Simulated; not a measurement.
Eight cases of atomisation energy with Al to Br (electronic energies, kJ/mol), geometries: B3LYP-D3(BJ)/def2-TZVP. Functionals by the program in def2-TZVPD; columns hold the difference against the high level (AFQMC by cisd_afqmc): A = CCSD(T)/CBS(cc-pV(T+d)Z,cc-pV(Q+d)Z) + [CCSDT(Q) - CCSD(T)]/cc-pV(D+d)Z + core + X2C; B = CCSD(T)/CBS(cc-pVQZ,cc-pV5Z) + [CCSDT(Q) - CCSD(T)]/cc-pVDZ; C = CCSD(T)/CBS(def2-TZVPP,def2-QZVPP) + [CCSDT(Q) - CCSD(T)]/def2-SVP; D = CCSD(T)/CBS(def2-TZVPP,def2-QZVPP) + [CCSDT(Q) - CCSD(T)]/def2-TZVPP + [CCSDTQ - CCSDT(Q)]/def2-SVP. The cases were drawn at random from those of this class that have a high level and all functionals, leaving out states under which another spin lies or may lie. Left out are anions, K, Ca, elements past Kr, ionisation of Li, Na and Mg, pi-pi* triplets of linear molecules and other triplets made from a closed-shell parent. Runs that doubt their state, and full CI more than 15 mEh from coupled cluster, are set aside; a case stays where another high level and all functionals remain. AFQMC serves as high level only in triple zeta or larger, with a steady walk, a bar under 0.8 kcal/mol and agreement with other high levels or trials where they ran; where none ran, an unstable determinant or (outside 3d species) a high T1 diagnostic also bars it, so strongly correlated cases are thinned. No case was kept or dropped by the size of a functional's miss. Each difference is the functional minus the high level; affinities count positive where energy is released, gaps as the second state minus the first. Radicals and triplets start from unrestricted determinants; spin-orbit coupling is neglected. Cores are frozen in correlated methods (noble-gas shells, and filled d and f shells in the p block). Rows without X2C or -DK are non-relativistic. CBS(X,Y): correlation extrapolated as X^-3, Hartree-Fock from the larger set (Q,5: extrapolated as (X+1)exp(-9√X)). A bracket is a step between two methods taken in the basis named. The functionals are non-relativistic, so their misses hold any scalar relativity. Double hybrids freeze cores in their MP2 part. 'core' is core correlation in cc-pwCVTZ (1s frozen past Ne), 'X2C' scalar relativity in cc-pVTZ-DK, both at CCSD(T). Where a partner has so few electrons that a lower coupled-cluster level is exact, that level stands in. Spin-orbit terms, left out, reach several kcal/mol for Br and I, and more for heavier atoms. The UHF reference of C2H5Si (C=[C][SiH3], doublet) is spin-contaminated (<S^2> up to 0.19 over the pure value in the sets run).

```json
[
 {"case": "AlNH5Cl (SMILES N.[Cl][AlH2])", "level": "A", "value": "2424.9"},
 {"case": "BHSeCl (SMILES [SeH][B]Cl, doublet)", "level": "C", "value": "1079.1"},
 {"case": "H5SiPO (hydroxysilylphosphane, SMILES O[SiH2]P)", "level": "A", "value": "2500.7"},
 {"case": "SiNH4S (SMILES [S][SiH2]N, doublet)", "level": "A", "value": "2139.4"},
 {"case": "GaH3S (SMILES [SH][GaH2])", "level": "D", "value": "1226.5"},
 {"case": "BNH2Br2 (SMILES NB(Br)Br)", "level": "B", "value": "2067.9"},
 {"case": "C2H5Si (SMILES C=[C][SiH3], doublet)", "level": "A", "value": "2782.3"},
 {"case": "H4BSiO (SMILES O[B][SiH3], doublet)", "level": "A", "value": "2242.8"}
]
```

### Question
Predict the difference of PBE, B2PLYP, wB97M-V for each case and sum up.

### Answer

```json
[
 {"case": "AlNH5Cl (SMILES N.[Cl][AlH2])", "PBE": "-37.0", "B2PLYP": "-54.9", "wB97M-V": "-4.6"},
 {"case": "BHSeCl (SMILES [SeH][B]Cl, doublet)", "PBE": "60.3", "B2PLYP": "-9.2", "wB97M-V": "3.9"},
 {"case": "H5SiPO (hydroxysilylphosphane, SMILES O[SiH2]P)", "PBE": "-27.6", "B2PLYP": "-56.7", "wB97M-V": "1.0"},
 {"case": "SiNH4S (SMILES [S][SiH2]N, doublet)", "PBE": "1.8", "B2PLYP": "-41.1", "wB97M-V": "7.0"},
 {"case": "GaH3S (SMILES [SH][GaH2])", "PBE": "-21.1", "B2PLYP": "-37.3", "wB97M-V": "-0.4"},
 {"case": "BNH2Br2 (SMILES NB(Br)Br)", "PBE": "65.3", "B2PLYP": "-20.2", "wB97M-V": "13.3"},
 {"case": "C2H5Si (SMILES C=[C][SiH3], doublet)", "PBE": "23.7", "B2PLYP": "-36.5", "wB97M-V": "-1.7"},
 {"case": "H4BSiO (SMILES O[B][SiH3], doublet)", "PBE": "17.1", "B2PLYP": "-29.5", "wB97M-V": "-0.1"}
]
```
PBE: mean +10.3, mean absolute 31.7, median absolute 25.6, largest +65.3; B2PLYP: mean -35.7, mean absolute 35.7, median absolute 36.9, largest -56.7; wB97M-V: mean +2.3, mean absolute 4.0, median absolute 2.8, largest +13.3 kJ/mol. PBE lies above in 5 and below in 3 of the eight.
